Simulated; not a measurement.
# Cost against result

Saddle point of CH₅ClOSi, singlet (CH₅ClOSi ([CH3][O][SiH2][Cl]) → SiHCl ([SiH][Cl]) + CH₄O ([CH3][OH]) (still joined by a long Si–O bond); bonds formed: O2–H4; bonds broken: Si1–H4; bonds weakened to dative contacts: Si1–O2), PBE0-D4/def2-TZVP structure:

| atom | x (Å) | y (Å) | z (Å) |
| --- | --- | --- | --- |
| Si1 | -0.9140 | 1.2992 | 0.2627 |
| O2 | 0.1125 | 0.1561 | -0.7316 |
| C3 | 0.8795 | -0.8968 | -0.1491 |
| H4 | 0.4459 | 1.3652 | -0.6591 |
| H5 | -0.8586 | 0.6282 | 1.6045 |
| Cl6 | -2.8714 | 0.9534 | -0.3207 |
| H7 | 1.4192 | -1.4162 | -0.9413 |
| H8 | 1.5920 | -0.5049 | 0.5812 |
| H9 | 0.1951 | -1.5842 | 0.3533 |

Barriers are electronic and count from the start structure reached by relaxing down the imaginary mode.

Computed with an electronic-structure code (basis: as named in each row); correlated methods freeze the cores. B3LYP uses VWN-RPA correlation. Extrapolation: Hartree–Fock as exp(−7.88 √X), correlation as X^−2.97.

Times are rough, for one single point on 4 threads of a shared host (Arm Neoverse V2).

The estimate by CCSD(T) at an estimated basis limit (MP2 extrapolated from triple and quadruple zeta, plus CCSD(T) − MP2 in triple zeta) is 3.468 eV.

```json
{"method": "HF", "basis": "STO-3G", "time (s)": "under 1", "barrier (eV)": "4.391", "method less estimate": "0.922"}
{"method": "PBE-D4", "basis": "STO-3G", "time (s)": "under 1", "barrier (eV)": "2.716", "method less estimate": "-0.752"}
{"method": "SPW92", "basis": "def2-SVP", "time (s)": "under 1", "barrier (eV)": "2.690", "method less estimate": "-0.778"}
{"method": "B3LYP-D4", "basis": "6-31G", "time (s)": "under 1", "barrier (eV)": "2.585", "method less estimate": "-0.883"}
{"method": "PBE-D4", "basis": "def2-SVP", "time (s)": "under 1", "barrier (eV)": "2.822", "method less estimate": "-0.646"}
{"method": "PBE0-D4", "basis": "def2-SVP", "time (s)": "under 1", "barrier (eV)": "3.174", "method less estimate": "-0.294"}
{"method": "SPW92", "basis": "def2-TZVPP", "time (s)": "under 1", "barrier (eV)": "2.816", "method less estimate": "-0.652"}
{"method": "PBE-D4", "basis": "def2-TZVPP", "time (s)": "1", "barrier (eV)": "2.938", "method less estimate": "-0.530"}
{"method": "BLYP-D4", "basis": "def2-TZVPP", "time (s)": "1", "barrier (eV)": "3.064", "method less estimate": "-0.404"}
{"method": "CCSD(T)", "basis": "def2-SVP", "time (s)": "1", "barrier (eV)": "3.418", "method less estimate": "-0.050"}
{"method": "BHLYP-D4", "basis": "def2-TZVPP", "time (s)": "1", "barrier (eV)": "3.733", "method less estimate": "0.265"}
{"method": "B3LYP-D4", "basis": "def2-TZVPP", "time (s)": "2", "barrier (eV)": "3.338", "method less estimate": "-0.130"}
{"method": "CAM-B3LYP-D4", "basis": "def2-TZVPP", "time (s)": "2", "barrier (eV)": "3.484", "method less estimate": "0.016"}
{"method": "PBE0-D4", "basis": "def2-TZVPP", "time (s)": "2", "barrier (eV)": "3.284", "method less estimate": "-0.184"}
{"method": "r2SCAN-D4", "basis": "def2-TZVPP", "time (s)": "2", "barrier (eV)": "3.246", "method less estimate": "-0.223"}
{"method": "RPA on PBE", "basis": "def2-TZVPP", "time (s)": "3", "barrier (eV)": "3.363", "method less estimate": "-0.106"}
{"method": "r2SCAN0-D4", "basis": "def2-TZVPP", "time (s)": "3", "barrier (eV)": "3.471", "method less estimate": "0.003"}
{"method": "wB97M-V", "basis": "def2-SVP", "time (s)": "3", "barrier (eV)": "3.282", "method less estimate": "-0.187"}
{"method": "B2PLYP", "basis": "def2-TZVPP", "time (s)": "3", "barrier (eV)": "3.423", "method less estimate": "-0.045"}
{"method": "PBE-QIDH", "basis": "def2-TZVPP", "time (s)": "3", "barrier (eV)": "3.530", "method less estimate": "0.062"}
{"method": "wB97X-V", "basis": "def2-TZVPP", "time (s)": "4", "barrier (eV)": "3.524", "method less estimate": "0.056"}
{"method": "wB97M-V", "basis": "def2-TZVPP", "time (s)": "5", "barrier (eV)": "3.407", "method less estimate": "-0.061"}
{"method": "B97M-V", "basis": "def2-TZVPP", "time (s)": "6", "barrier (eV)": "3.315", "method less estimate": "-0.154"}
{"method": "MP2", "basis": "def2-QZVPP", "time (s)": "12", "barrier (eV)": "3.495", "method less estimate": "0.027"}
{"method": "CCSD(T)", "basis": "def2-TZVPP", "time (s)": "42", "barrier (eV)": "3.467", "method less estimate": "-0.001"}
```

All methods are single points on the PBE0-D4 structures.

T1 diagnostic: at most 0.014. The restricted Hartree–Fock reference is unstable towards an unrestricted one at one or more of these structures.

Losses and insertions of silylenes and their heavier kin drive the gas-phase chemistry of silicon and germanium vapour deposition.

Labels in which every atom is bracketed show which atoms are joined, not bond orders.
